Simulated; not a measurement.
Reactions of `[F][Mg][F]`.

Calculated with an electronic-structure code (gas phase, PBE0-D4/def2-TZVP geometries, no zero-point term in ΔE). CCSD(T)/CBS adds triple-zeta CCSD(T) − MP2 to the extrapolated MP2 energy (def2 sets, frozen cores). This one scheme is used for every species. DFT in def2-TZVPP. def2 core potentials past Kr. For Br, Ge, In, Mg, V, W outer-core shells are correlated without core-valence functions, which leaves a few kJ/mol of doubt a bond. Scalar relativity is left out up to krypton. One conformer a species, not always the lowest.

```
                                                                               reaction  B2PLYP (eV)  PBE0-D4 (eV)  CCSD/CBS(def2) (eV)  ωB97M-V (eV)
                                             `[F][Mg][F]` + CH₃SH → `C[S][Mg][F]` + H–F         0.70          0.57                 0.66          0.67
                                  `[F][Mg][F]` + `BOC(C)C` → `[CH3][Mg][F]` + `BOC(C)F`         2.02          1.96                 2.10          1.96
`[F][Mg][F]` + `[NH2][W]([NH2])(=[O])=[S]` → `[NH2][Mg][F]` + `[NH2][W](=[O])([F])=[S]`         0.63          0.66                 0.73          0.62
                       `[F][Mg][F]` + `O[SiH2]S[SiH3]` → `[F][MgH]` + `O[SiH2]S[SiH2]F`         0.36          0.35                 0.38          0.30
                          `[F][Mg][F]` + `C[O][Ge][S]C` → `C[S][Mg][F]` + `C[O][Ge][F]`         0.28          0.32                 0.31          0.23
    `[F][Mg][F]` + `[NH2][V](=[O])([F])[Cl]` → `[NH2][Mg][F]` + `[O]=[V]([F])([F])[Cl]`         0.84          0.81                 0.93          0.80
    `[F][Mg][F]` + `C[CH2][In]([SH])[N](C)C` → `C[CH2][Mg][F]` + `C[N](C)[In]([F])[SH]`         1.18          1.20                 1.25          1.18
                        `[F][Mg][F]` + `N[SiH]1N=C1Cl` → `[F][Mg][Cl]` + `N[SiH]1N=C1F`        -0.15         -0.21                -0.16         -0.24
    `[F][Mg][F]` + `[SiH3][O][Al]([Cl])[Br]` → `[F][Mg][O][SiH3]` + `[F][Al]([Cl])[Br]`         0.05          0.07                 0.01          0.06
                               `[F][Mg][F]` + `CCCCC(C)C` → `C[CH](C)[Mg][F]` + `CCCCF`         2.58          2.55                 2.72          2.59
```

(1) Give the CCSD(T)/CBS values in the same order. (Estimate.)

Largest T1 diagnostic: 0.032, for `[NH2][V](=[O])([F])[Cl]`, so its coupled-cluster energy is less sure.

Results:

(1) Computed: 0.63, 2.09, 0.73, 0.38, 0.34, 0.96, 1.26, -0.11, 0.01, 2.71 eV.

Wall-clock times of runs on species here (2 to 23 atoms): PBE0-D4/def2-TZVPP single point (29 runs), 0.15 to 13 s each on 2 to 4 threads, plus one NVIDIA H100 GPU for 3 of the runs; wB97M-V/def2-TZVPP single point (29 runs), 0.55 to 30 s each on 2 to 4 threads, plus one NVIDIA H100 GPU for 3 of the runs; PBE0-D4/def2-TZVP relaxation (29 runs), 0.76 s to 3.4 min each on 2 to 4 threads, plus one NVIDIA H100 GPU for 3 of the runs; PBE0-D4/def2-TZVP vibrational analysis (24 runs), 1.2 s to 4.2 min each on 2 to 4 threads. They ran on various AMD EPYC, Arm Neoverse and Intel Xeon processors (where recorded). Some hosts and some GPUs were shared, so the times are rough. The program was a development build.
